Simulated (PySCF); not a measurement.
Record of a relaxation.

Compound: (OMe)2Zr(OSiH2)2O, C₂H₁₀O₅Si₂Zr (singlet state).
Bonds: Zr1–O2, Zr1–O4, Zr1–O6, Zr1–O10, O2–C3, O4–C5, O6–Si7, Si7–O8, O8–Si9, Si9–O10. Hydrogens: H11, H12, H13 on C3; H14, H15, H16 on C5; H17, H18 on Si7; H19, H20 on Si9.

Method: PySCF 2.14.0, PBE0-D3(BJ)/def2-SVP geometry optimisation, gas phase, def2 core potentials past Kr; density fitting, grid level 1; the optimiser is geomeTRIC in internal coordinates, started from a GFN1-xTB structure with every atom displaced at random (about 0.03 Å). 8 of its 27 geometries are shown. The frame can shift and turn from step to step; on so coarse a grid that alone can change the energy by a few meV, and forces under 0.02 eV/Å are noise.

Step 0: E = -29483.2792 eV, largest atomic force 4.009 eV/Å
```
atom  x, y, z in Å  |  force x, y, z in eV/Å
Zr1     0.052    0.000   -0.016   -3.025   2.122   0.141
O2     -1.441   -1.004    0.589   -1.660  -0.698   0.486
C3     -2.756   -1.435    0.940    3.212  -0.602   2.322
O4     -0.650    1.727   -0.574   -2.138   0.883  -0.272
C5     -1.792    2.610   -0.817    2.272   0.340   2.666
O6      0.763   -0.763   -1.600    1.109  -1.038  -1.209
Si7     2.348   -1.251   -1.583   -0.128   1.031   0.918
O8      3.030   -0.823   -0.120   -0.817   0.500   1.289
Si9     2.726   -0.122    1.450    0.778  -0.991  -2.427
O10     1.207    0.402    1.479   -0.056   0.449   0.808
H11    -2.785   -2.535    0.940   -0.208   0.040  -0.181
H12    -3.454   -1.007    0.320   -2.059   0.986  -2.129
H13    -3.018   -1.092    1.971    0.271  -0.178  -0.293
H14    -1.781    3.474   -0.047    0.326  -0.992  -1.115
H15    -1.732    3.019   -1.801    0.120   0.421  -1.100
H16    -2.774    2.190   -0.655   -0.470  -1.018  -0.056
H17     2.401   -2.655   -1.700    0.164  -1.680  -0.281
H18     3.032   -0.496   -2.574    0.774   0.486  -1.122
H19     3.653    0.945    1.508    1.076   1.095   0.366
H20     2.835   -1.168    2.391    0.462  -1.156   1.189
```

Step 4: E = -29484.5541 eV, largest atomic force 0.710 eV/Å
```
atom  x, y, z in Å  |  force x, y, z in eV/Å
Zr1    -0.181    0.116    0.000   -0.168   0.082  -0.052
O2     -1.612   -0.998    0.622    0.010   0.058  -0.003
C3     -2.778   -1.607    1.031   -0.357  -0.269  -0.153
O4     -0.884    1.817   -0.548   -0.142  -0.018  -0.006
C5     -1.789    2.821   -0.836   -0.024   0.260  -0.218
O6      0.810   -0.749   -1.473    0.110  -0.055  -0.138
Si7     2.391   -1.243   -1.572   -0.201  -0.051   0.111
O8      3.049   -0.818   -0.115    0.647  -0.165  -0.242
Si9     2.793   -0.154    1.366   -0.417   0.197   0.451
O10     1.197    0.344    1.387    0.472  -0.154  -0.011
H11    -2.705   -2.709    0.957    0.101   0.045   0.087
H12    -3.636   -1.319    0.390    0.111   0.083   0.094
H13    -3.031   -1.349    2.074    0.036   0.006   0.014
H14    -1.653    3.687   -0.163   -0.024  -0.049   0.031
H15    -1.663    3.193   -1.871    0.070  -0.063   0.064
H16    -2.836    2.476   -0.750    0.035  -0.034   0.094
H17     2.497   -2.719   -1.729   -0.076  -0.019  -0.002
H18     3.139   -0.576   -2.669   -0.069   0.111  -0.020
H19     3.713    0.993    1.593   -0.040   0.054  -0.102
H20     3.043   -1.190    2.407   -0.074  -0.020   0.002
```

Step 7: E = -29484.6583 eV, largest atomic force 0.118 eV/Å
```
atom  x, y, z in Å  |  force x, y, z in eV/Å
Zr1    -0.315    0.136    0.001    0.065  -0.046  -0.012
O2     -1.692   -1.041    0.644   -0.056   0.030   0.007
C3     -2.736   -1.828    1.102    0.098   0.050   0.043
O4     -1.010    1.841   -0.560   -0.047  -0.044   0.008
C5     -1.700    2.986   -0.920    0.057  -0.019   0.048
O6      0.762   -0.731   -1.401   -0.063   0.023   0.001
Si7     2.340   -1.218   -1.531    0.062   0.014   0.022
O8      3.135   -0.817   -0.123   -0.057  -0.005  -0.011
Si9     2.744   -0.134    1.344    0.022   0.013  -0.021
O10     1.148    0.311    1.307   -0.048   0.020   0.013
H11    -2.488   -2.899    1.013   -0.020  -0.015  -0.017
H12    -3.658   -1.636    0.528   -0.032  -0.025  -0.027
H13    -2.950   -1.617    2.165    0.000  -0.011   0.001
H14    -1.442    3.826   -0.251    0.008   0.010  -0.009
H15    -1.452    3.285   -1.952   -0.012   0.016  -0.022
H16    -2.792    2.829   -0.858   -0.006   0.006  -0.023
H17     2.403   -2.693   -1.716    0.007  -0.003   0.006
H18     3.000   -0.510   -2.663    0.005  -0.005  -0.001
H19     3.599    1.066    1.553    0.014  -0.005  -0.003
H20     2.966   -1.140    2.418    0.005  -0.006  -0.004
```

Step 11: E = -29484.6658 eV, largest atomic force 0.075 eV/Å
```
atom  x, y, z in Å  |  force x, y, z in eV/Å
Zr1    -0.404    0.120    0.016    0.022   0.034  -0.006
O2     -1.762   -1.060    0.694    0.006   0.003   0.014
C3     -2.695   -1.956    1.183   -0.050  -0.045  -0.035
O4     -1.086    1.819   -0.572   -0.040   0.024  -0.021
C5     -1.573    3.043   -0.995   -0.002   0.007  -0.022
O6      0.670   -0.745   -1.388    0.029  -0.027   0.010
Si7     2.260   -1.200   -1.524   -0.028  -0.005  -0.033
O8      3.052   -0.766   -0.128   -0.001   0.013   0.021
Si9     2.671   -0.062    1.331    0.014  -0.013  -0.017
O10     1.065    0.350    1.305   -0.003  -0.007   0.016
H11    -2.346   -2.998    1.063    0.008   0.021   0.011
H12    -3.657   -1.863    0.647    0.027   0.018   0.021
H13    -2.888   -1.785    2.257    0.005   0.005   0.001
H14    -1.205    3.861   -0.349   -0.008  -0.017   0.001
H15    -1.250    3.262   -2.029   -0.004  -0.018   0.023
H16    -2.678    3.064   -0.974    0.031  -0.007   0.009
H17     2.354   -2.677   -1.686    0.000   0.002  -0.001
H18     2.894   -0.496   -2.672    0.003   0.000   0.004
H19     3.514    1.152    1.504   -0.010   0.006   0.003
H20     2.927   -1.049    2.417   -0.001   0.006   0.002
```

Step 15: E = -29484.6670 eV, largest atomic force 0.075 eV/Å
```
atom  x, y, z in Å  |  force x, y, z in eV/Å
Zr1    -0.400    0.104    0.022   -0.026   0.003  -0.006
O2     -1.749   -1.064    0.737    0.008  -0.022   0.006
C3     -2.698   -1.948    1.222    0.043   0.052   0.034
O4     -1.123    1.774   -0.601    0.029  -0.009  -0.004
C5     -1.594    3.000   -1.034    0.002  -0.013   0.026
O6      0.674   -0.789   -1.366   -0.038   0.007   0.001
Si7     2.268   -1.216   -1.514    0.038   0.013   0.031
O8      3.065   -0.732   -0.136   -0.002  -0.016  -0.022
Si9     2.687   -0.005    1.311   -0.010   0.028   0.023
O10     1.072    0.377    1.300   -0.002  -0.016  -0.013
H11    -2.358   -2.992    1.114   -0.011  -0.016  -0.015
H12    -3.653   -1.839    0.681   -0.025  -0.016  -0.018
H13    -2.894   -1.767    2.294   -0.001  -0.003   0.000
H14    -1.209    3.817   -0.398    0.006   0.006  -0.006
H15    -1.278    3.201   -2.072    0.003   0.009  -0.019
H16    -2.696    3.036   -1.000   -0.019   0.001  -0.007
H17     2.391   -2.694   -1.645    0.000  -0.001   0.000
H18     2.882   -0.525   -2.681   -0.007  -0.002  -0.004
H19     3.498    1.235    1.450    0.009  -0.005  -0.005
H20     2.976   -0.959    2.417    0.002  -0.001  -0.002
```

Step 19: E = -29484.6680 eV, largest atomic force 0.060 eV/Å
```
atom  x, y, z in Å  |  force x, y, z in eV/Å
Zr1    -0.397    0.091    0.027   -0.011  -0.025   0.008
O2     -1.723   -1.070    0.796   -0.002   0.020  -0.011
C3     -2.694   -1.922    1.291   -0.035  -0.042  -0.024
O4     -1.132    1.732   -0.657    0.016   0.015   0.012
C5     -1.618    2.943   -1.116   -0.011   0.003  -0.027
O6      0.673   -0.841   -1.335    0.030  -0.001   0.001
Si7     2.277   -1.240   -1.482   -0.031  -0.009  -0.026
O8      3.079   -0.703   -0.129    0.003   0.007   0.021
Si9     2.701    0.065    1.298    0.008  -0.017  -0.018
O10     1.080    0.414    1.286   -0.001   0.024   0.003
H11    -2.382   -2.977    1.194    0.009   0.013   0.012
H12    -3.647   -1.803    0.744    0.019   0.017   0.019
H13    -2.889   -1.722    2.359    0.003   0.002   0.003
H14    -1.229    3.781   -0.511   -0.004  -0.005   0.003
H15    -1.318    3.118   -2.165   -0.004  -0.009   0.011
H16    -2.721    2.973   -1.070    0.014  -0.001   0.003
H17     2.427   -2.719   -1.572    0.000   0.000   0.002
H18     2.859   -0.573   -2.679    0.006   0.000   0.004
H19     3.499    1.318    1.387   -0.007   0.005   0.004
H20     3.018   -0.849    2.430   -0.002   0.003   0.002
```

Step 22: E = -29484.6686 eV, largest atomic force 0.046 eV/Å
```
atom  x, y, z in Å  |  force x, y, z in eV/Å
Zr1    -0.391    0.089    0.031    0.044   0.002  -0.009
O2     -1.721   -1.046    0.831   -0.029   0.009  -0.018
C3     -2.704   -1.871    1.350    0.033   0.018   0.019
O4     -1.097    1.721   -0.701   -0.022  -0.004   0.013
C5     -1.619    2.896   -1.211    0.003  -0.007   0.015
O6      0.678   -0.878   -1.309   -0.005  -0.004   0.002
Si7     2.281   -1.279   -1.448   -0.007   0.002   0.007
O8      3.079   -0.712   -0.104    0.019  -0.004  -0.001
Si9     2.706    0.097    1.301   -0.007  -0.008  -0.001
O10     1.086    0.448    1.280   -0.006   0.007   0.013
H11    -2.412   -2.933    1.267   -0.006  -0.006  -0.005
H12    -3.660   -1.738    0.814   -0.015  -0.004  -0.009
H13    -2.881   -1.651    2.417    0.001  -0.003   0.000
H14    -1.248    3.771   -0.649    0.005   0.002  -0.005
H15    -1.333    3.027   -2.269   -0.001   0.004  -0.011
H16    -2.722    2.900   -1.154   -0.007  -0.001  -0.007
H17     2.433   -2.759   -1.506   -0.001  -0.002   0.002
H18     2.865   -0.636   -2.657    0.002   0.002   0.001
H19     3.502    1.353    1.357    0.001   0.002  -0.007
H20     3.022   -0.784    2.459    0.000  -0.003   0.000
```

Step 26: E = -29484.6691 eV, largest atomic force 0.020 eV/Å
```
atom  x, y, z in Å  |  force x, y, z in eV/Å
Zr1    -0.379    0.109    0.027   -0.009   0.018   0.001
O2     -1.742   -0.992    0.818    0.011  -0.006  -0.001
C3     -2.714   -1.809    1.367   -0.015  -0.011  -0.005
O4     -1.068    1.738   -0.727   -0.005   0.000  -0.008
C5     -1.612    2.881   -1.285   -0.001   0.004  -0.009
O6      0.686   -0.893   -1.290    0.002   0.004  -0.003
Si7     2.283   -1.325   -1.406    0.008  -0.007   0.006
O8      3.079   -0.759   -0.060   -0.015   0.002  -0.001
Si9     2.704    0.081    1.326    0.001   0.003   0.005
O10     1.091    0.464    1.287    0.006  -0.013  -0.008
H11    -2.430   -2.873    1.285    0.003   0.004   0.001
H12    -3.682   -1.677    0.853    0.007   0.005   0.006
H13    -2.864   -1.581    2.437    0.002   0.000   0.000
H14    -1.256    3.785   -0.761   -0.002  -0.001   0.002
H15    -1.330    2.974   -2.349    0.000  -0.003   0.005
H16    -2.715    2.867   -1.228    0.004   0.001   0.004
H17     2.407   -2.808   -1.446    0.001   0.001  -0.001
H18     2.892   -0.706   -2.615   -0.001  -0.001   0.000
H19     3.522    1.324    1.365    0.002  -0.002   0.003
H20     2.992   -0.787    2.501    0.001   0.004   0.002
```

Question: Summarise the path.

Answer: The energy falls by 32.05 kcal/mol from step 0 to step 26; nine tenths of that is first reached at step 4. It falls at every step. The largest force goes from 4.009 to 0.020 eV/Å. Among the bonds O8–Si9 changes most, from 1.745 to 1.664 Å; the atoms move by 0.468 Å rms after alignment.

Question: Follow the three bonds and two angles with the largest change from start to end.

Answer: 
```
step  E above end (kcal/mol)  largest force (eV/Å)  O8–Si9 (Å)  O4–C5 (Å)  Si7–H17 (Å)  Zr1–O4–C5 (°)  O6–Zr1–O10 (°)
   0                   32.05                 4.009       1.745      1.463        1.410          149.8           120.4
   1                    9.22                 1.187       1.703      1.391        1.492          150.5           115.5
   2                    6.34                 0.537       1.671      1.388        1.496          152.4           112.7
   3                    4.07                 0.675       1.641      1.385        1.493          156.6           107.4
   5                    1.15                 0.705       1.652      1.383        1.484          167.4            96.3
   6                    0.51                 0.343       1.662      1.384        1.486          169.2            96.0
   7                    0.25                 0.118       1.664      1.385        1.489          171.2            96.0
   8                    0.20                 0.084       1.664      1.384        1.489          172.3            96.0
   9                    0.13                 0.098       1.664      1.383        1.490          175.3            96.2
  10                    0.10                 0.122       1.664      1.383        1.489          177.9            96.3
  11                    0.08                 0.075       1.664      1.384        1.489          179.8            96.4
  12                    0.07                 0.028       1.663      1.383        1.489          179.2            96.4
  14                    0.05                 0.066       1.663      1.383        1.489          178.5            96.4
  15                    0.05                 0.075       1.663      1.383        1.489          177.6            96.5
  16                    0.04                 0.044       1.663      1.383        1.489          177.0            96.5
  17                    0.03                 0.043       1.663      1.383        1.489          176.9            96.5
  18                    0.03                 0.046       1.664      1.383        1.489          177.0            96.5
  19                    0.02                 0.060       1.664      1.383        1.489          177.4            96.5
  20                    0.02                 0.050       1.664      1.383        1.489          178.1            96.5
  21                    0.02                 0.038       1.664      1.383        1.489          178.8            96.5
  23                    0.01                 0.055       1.663      1.383        1.489          178.8            96.6
  24                    0.00                 0.042       1.663      1.383        1.489          178.3            96.6
  25                    0.00                 0.033       1.663      1.383        1.489          177.9            96.7
  26                    0.00                 0.020       1.664      1.383        1.489          177.6            96.7
```

The cost below is that of the whole optimisation. The run took 18 min on Intel Xeon Platinum 8259CL at 2.50 GHz, one thread, no GPU, shared host with 96 logical CPUs at a one-minute load of 18, and the process peaked at 1.2 GiB of memory.
